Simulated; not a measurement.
Nb(NMe)(NMe2)3 (C7H21N4Nb), relaxed as a singlet with RKS PBE-D4/def2-SVP, starting from the GFN2-xTB geometry. Force threshold 0.03 eV/Å.

In the def2 sets Nb takes a core potential; there is no spin–orbit coupling.

Start:

Cartesian coordinates in Å:
```
Nb 0.123 0.190 -0.069
N 1.037 1.621 -0.578
C 1.770 2.761 -0.980
H 2.446 3.092 -0.178
H 2.376 2.541 -1.870
H 1.094 3.593 -1.223
N -1.492 0.861 0.882
C -1.798 2.193 1.352
C -2.617 -0.015 1.104
H -2.672 2.610 0.825
H -0.937 2.844 1.181
H -2.031 2.188 2.429
H -2.421 -1.018 0.710
H -2.851 -0.106 2.179
H -3.524 0.369 0.606
N 1.326 -0.848 1.131
C 2.746 -0.700 1.363
C 0.783 -1.865 1.999
H 2.950 -0.418 2.409
H 3.142 0.074 0.702
H 3.278 -1.644 1.163
H -0.302 -1.952 1.876
H 1.234 -2.851 1.796
H 0.982 -1.629 3.059
N -0.334 -0.806 -1.732
C -0.250 -0.384 -3.112
C -0.757 -2.184 -1.657
H 0.465 -1.007 -3.675
H 0.077 0.657 -3.154
H -1.229 -0.470 -3.610
H -0.769 -2.538 -0.621
H -1.768 -2.319 -2.080
H -0.077 -2.840 -2.227
```

```csv
step,energy (eV),largest force component (eV/Å),SCF passes
1,-15088.5202,0.674,26
2,-15088.6776,0.223,22
3,-15088.6897,0.083,22
4,-15088.6913,0.041,22
5,-15088.6920,0.183,21
6,-15088.6944,0.075,22
7,-15088.6956,0.020,22
8 (rejected),-15088.6920,0.312,22
9,-15088.6966,0.052,21
10 (rejected),-15088.6965,0.136,21
11 (rejected),-15088.6963,0.131,22
12,-15088.6970,0.008,23
13,-15088.6975,0.019,22
14,-15088.6975,0.094,22
15,-15088.6979,0.017,15
```

Force components are those of the run's own axes.

End:

```tsv
atom	x (Å)	y (Å)	z (Å)
Nb1	0.141	0.222	-0.079
N2	1.057	1.655	-0.589
C3	1.790	2.801	-0.997
H4	2.807	2.830	-0.538
H5	1.931	2.832	-2.104
H6	1.275	3.748	-0.708
N7	-1.511	0.872	0.884
C8	-1.823	2.216	1.325
C9	-2.596	-0.060	1.117
H10	-2.731	2.623	0.814
H11	-0.977	2.899	1.115
H12	-2.029	2.254	2.424
H13	-2.348	-1.077	0.739
H14	-2.839	-0.166	2.204
H15	-3.538	0.250	0.599
N16	1.335	-0.853	1.146
C17	2.751	-0.680	1.398
C18	0.743	-1.890	1.967
H19	2.956	-0.421	2.467
H20	3.161	0.130	0.765
H21	3.329	-1.612	1.178
H22	-0.350	-1.982	1.782
H23	1.192	-2.896	1.770
H24	0.864	-1.685	3.060
N25	-0.334	-0.816	-1.745
C26	-0.205	-0.402	-3.127
C27	-0.788	-2.185	-1.611
H28	0.511	-1.050	-3.692
H29	0.159	0.642	-3.187
H30	-1.182	-0.455	-3.669
H31	-0.846	-2.493	-0.543
H32	-1.804	-2.341	-2.050
H33	-0.099	-2.910	-2.112
```

By distances, no bond broke or formed. The bond that changes most is Nb1–N25, from 1.99 to 2.02 Å (atoms count from 1).

The force fell under the threshold at step 7, but the optimiser went on and released 0.002 eV more. No frequencies were taken in this run, so the end may be a saddle point.

It took 36 s on 2 threads of AMD EPYC 7R13 on a shared host and a share (18 GiB) of an NVIDIA H100 80GB HBM3, peak host memory 0.94 GiB.
